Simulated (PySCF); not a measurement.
Isomers of C9H9N.

All values: wB97X-D/def2-SVPD (PySCF) at PBE0-D3(BJ)/def2-SVP geometries, gas phase, one conformer each. Core orbitals are frozen in the response; Δα² is half the sum of the squared differences of the principal polarisabilities.

Question: Rank by dipole moment, lowest first.
A. `[CH2:1]=[C:2]=[CH:3][CH2:4][c:5]1[cH:6][cH:7][n:8][cH:9][cH:10]1` with C2–C3–C4–C5 -118°, C3–C4–C5–C6 -139°
B. `[CH:1]#[C:2][CH2:3][C:4](=[CH2:5])[C:6](=[CH2:7])[CH2:8][C:9]#[N:10]` with C2–C3–C4–C5 99°, C3–C4–C6–C7 -139°, C4–C6–C8–C9 -81°
C. `[CH2:1]=[C:2]=[CH:3][CH2:4][c:5]1[cH:6][cH:7][cH:8][cH:9][n:10]1` with C2–C3–C4–C5 -117°, C3–C4–C5–C6 76°
D. `[CH2:1]=[N:2][C:3]1=[CH:4][C@H:5]2[CH:6]=[CH:7][C@@H:8]1[CH:9]=[CH:10]2` with C1–N2–C3–C4 49°
E. `[NH2:1][CH2:2][C:3]#[C:4][c:5]1[cH:6][cH:7][cH:8][cH:9][cH:10]1` with H–N1–C2–C3 58° and -58°
F. `[CH:1]#[C:2]/[C:3]([C:4]#[N:5])=[CH:6]\[CH2:7][C:8](=[CH2:9])[CH3:10]` with C3–C6–C7–C8 111°, C6–C7–C8–C9 112°

Answer: E (1.24 D), D (1.40 D), C (1.99 D), A (2.66 D), B (3.86 D), F (4.62 D).

Question: Rank by HOMO–LUMO gap, lowest first.
A. `[CH2:1]=[N:2][C:3]1=[CH:4][C@H:5]2[CH:6]=[CH:7][C@@H:8]1[CH:9]=[CH:10]2` with C1–N2–C3–C4 49°
B. `[CH2:1]=[CH:2][C:3](=[CH2:4])[c:5]1[cH:6][cH:7][n:8][cH:9][cH:10]1` with C1–C2–C3–C4 180°, C2–C3–C5–C6 -90°
C. `[N:1]#[C:2][CH2:3][C:4]1=[CH:5][C@@H:6]2[CH:7]=[CH:8][C@H:9]1[CH2:10]2` with C2–C3–C4–C5 -131°
D. `[CH2:1]=[C:2]1[CH:3]=[CH:4][C:5]([C@@H:6]([CH3:7])[C:8]#[N:9])=[CH:10]1` with C4–C5–C6–C7 -68°
E. `[CH:1]#[C:2]/[C:3]([C:4]#[N:5])=[CH:6]\[CH2:7][C:8](=[CH2:9])[CH3:10]` with C3–C6–C7–C8 111°, C6–C7–C8–C9 112°
F. `[CH2:1]=[C:2]=[CH:3][CH2:4][c:5]1[cH:6][cH:7][n:8][cH:9][cH:10]1` with C2–C3–C4–C5 -118°, C3–C4–C5–C6 -139°

Answer: D (8.00 eV), A (8.44 eV), E (8.94 eV), B (9.35 eV), C (9.73 eV), F (10.19 eV).

Question: Rank by vertical ionisation energy (ΔSCF), lowest first.
A. `[CH:1]#[C:2][CH2:3][C:4](=[CH2:5])[C:6](=[CH2:7])[CH2:8][C:9]#[N:10]` with C2–C3–C4–C5 99°, C3–C4–C6–C7 -139°, C4–C6–C8–C9 -81°
B. `[N:1]#[C:2][CH2:3][C:4]1=[CH:5][C@@H:6]2[CH:7]=[CH:8][C@H:9]1[CH2:10]2` with C2–C3–C4–C5 -131°
C. `[CH:1]#[C:2]/[C:3]([C:4]#[N:5])=[CH:6]\[CH2:7][C:8](=[CH2:9])[CH3:10]` with C3–C6–C7–C8 111°, C6–C7–C8–C9 112°
D. `[CH2:1]=[N:2][C:3]1=[CH:4][C@H:5]2[CH:6]=[CH:7][C@@H:8]1[CH:9]=[CH:10]2` with C1–N2–C3–C4 49°
E. `[CH2:1]=[C:2]1[CH:3]=[CH:4][C:5]([C@@H:6]([CH3:7])[C:8]#[N:9])=[CH:10]1` with C4–C5–C6–C7 -68°
F. `[CH2:1]=[C:2]=[CH:3][CH2:4][c:5]1[cH:6][cH:7][cH:8][cH:9][n:10]1` with C2–C3–C4–C5 -117°, C3–C4–C5–C6 76°

Answer: D (7.75 eV), E (8.54 eV), B (8.76 eV), F (8.99 eV), A (9.25 eV), C (9.40 eV).

All values together:

```json
{"SMILES": "C=C=C(C)c1ccncc1", "μ (D)": "3.01", "HOMO (eV)": "-8.70", "LUMO (eV)": "0.29", "α (Å³)": "17.42", "Δα (Å³)": "12.66", "ΔSCF removal energy (eV)": "8.68"}
{"SMILES": "C=CC(=C)c1ccncc1", "μ (D)": "2.45", "HOMO (eV)": "-8.79", "LUMO (eV)": "0.56", "α (Å³)": "16.69", "Δα (Å³)": "4.00", "ΔSCF removal energy (eV)": "8.87"}
{"SMILES": "C=NC1=C[C@H]2C=C[C@@H]1C=C2", "μ (D)": "1.40", "HOMO (eV)": "-7.71", "LUMO (eV)": "0.72", "α (Å³)": "15.22", "Δα (Å³)": "5.08", "ΔSCF removal energy (eV)": "7.75"}
{"SMILES": "C#CCC(=C)C(=C)CC#N", "μ (D)": "3.86", "HOMO (eV)": "-9.20", "LUMO (eV)": "0.49", "α (Å³)": "15.90", "Δα (Å³)": "5.32", "ΔSCF removal energy (eV)": "9.25"}
{"SMILES": "C=C=CCc1ccncc1", "μ (D)": "2.66", "HOMO (eV)": "-9.28", "LUMO (eV)": "0.91", "α (Å³)": "16.98", "Δα (Å³)": "11.80", "ΔSCF removal energy (eV)": "–"}
{"SMILES": "NCC#Cc1ccccc1", "μ (D)": "1.24", "HOMO (eV)": "-8.35", "LUMO (eV)": "0.70", "α (Å³)": "17.78", "Δα (Å³)": "14.56", "ΔSCF removal energy (eV)": "8.39"}
{"SMILES": "N#CCC1=C[C@@H]2C=C[C@H]1C2", "μ (D)": "4.10", "HOMO (eV)": "-8.67", "LUMO (eV)": "1.06", "α (Å³)": "14.48", "Δα (Å³)": "4.66", "ΔSCF removal energy (eV)": "8.76"}
{"SMILES": "C=C1C=CC([C@@H](C)C#N)=C1", "μ (D)": "4.62", "HOMO (eV)": "-8.56", "LUMO (eV)": "-0.56", "α (Å³)": "16.65", "Δα (Å³)": "10.65", "ΔSCF removal energy (eV)": "8.54"}
{"SMILES": "C=C=CCc1ccccn1", "μ (D)": "1.99", "HOMO (eV)": "-8.94", "LUMO (eV)": "0.87", "α (Å³)": "17.09", "Δα (Å³)": "11.90", "ΔSCF removal energy (eV)": "8.99"}
{"SMILES": "C#C/C(C#N)=C\\CC(=C)C", "μ (D)": "4.62", "HOMO (eV)": "-9.32", "LUMO (eV)": "-0.38", "α (Å³)": "17.07", "Δα (Å³)": "9.00", "ΔSCF removal energy (eV)": "9.40"}
{"SMILES": "C#C/C(C#N)=C/CC(=C)C", "μ (D)": "3.81", "HOMO (eV)": "-9.27", "LUMO (eV)": "-0.37", "α (Å³)": "17.15", "Δα (Å³)": "9.66", "ΔSCF removal energy (eV)": "9.35"}
```

Conformers: `[CH2:1]=[C:2]=[C:3]([CH3:4])[c:5]1[cH:6][cH:7][n:8][cH:9][cH:10]1` with C2–C3–C5–C6 0°; `[CH2:1]=[CH:2][C:3](=[CH2:4])[c:5]1[cH:6][cH:7][n:8][cH:9][cH:10]1` with C1–C2–C3–C4 180°, C2–C3–C5–C6 -90°; `[CH2:1]=[N:2][C:3]1=[CH:4][C@H:5]2[CH:6]=[CH:7][C@@H:8]1[CH:9]=[CH:10]2` with C1–N2–C3–C4 49°; `[CH:1]#[C:2][CH2:3][C:4](=[CH2:5])[C:6](=[CH2:7])[CH2:8][C:9]#[N:10]` with C2–C3–C4–C5 99°, C3–C4–C6–C7 -139°, C4–C6–C8–C9 -81°; `[CH2:1]=[C:2]=[CH:3][CH2:4][c:5]1[cH:6][cH:7][n:8][cH:9][cH:10]1` with C2–C3–C4–C5 -118°, C3–C4–C5–C6 -139°; `[NH2:1][CH2:2][C:3]#[C:4][c:5]1[cH:6][cH:7][cH:8][cH:9][cH:10]1` with H–N1–C2–C3 58° and -58°; `[N:1]#[C:2][CH2:3][C:4]1=[CH:5][C@@H:6]2[CH:7]=[CH:8][C@H:9]1[CH2:10]2` with C2–C3–C4–C5 -131°; `[CH2:1]=[C:2]1[CH:3]=[CH:4][C:5]([C@@H:6]([CH3:7])[C:8]#[N:9])=[CH:10]1` with C4–C5–C6–C7 -68°; `[CH2:1]=[C:2]=[CH:3][CH2:4][c:5]1[cH:6][cH:7][cH:8][cH:9][n:10]1` with C2–C3–C4–C5 -117°, C3–C4–C5–C6 76°; `[CH:1]#[C:2]/[C:3]([C:4]#[N:5])=[CH:6]\[CH2:7][C:8](=[CH2:9])[CH3:10]` with C3–C6–C7–C8 111°, C6–C7–C8–C9 112°; `[CH:1]#[C:2]/[C:3]([C:4]#[N:5])=[CH:6]/[CH2:7][C:8](=[CH2:9])[CH3:10]` with C3–C6–C7–C8 -109°, C6–C7–C8–C9 -111°.

A dash marks a removal energy that wasn't run or isn't settled.

Question: By how much does the ΔSCF value exceed −ε(HOMO) over the species that have both?

Answer: By -0.03 to 0.09 eV, 0.04 eV on average, over 10 species.

Cost: 11 timed runs behind this (TDDFT wB97X-D/def2-SVPD; inputs of 19 atoms) took 4.7 to 16 min of wall time each (median 6.9 min), on one thread (processor not recorded).
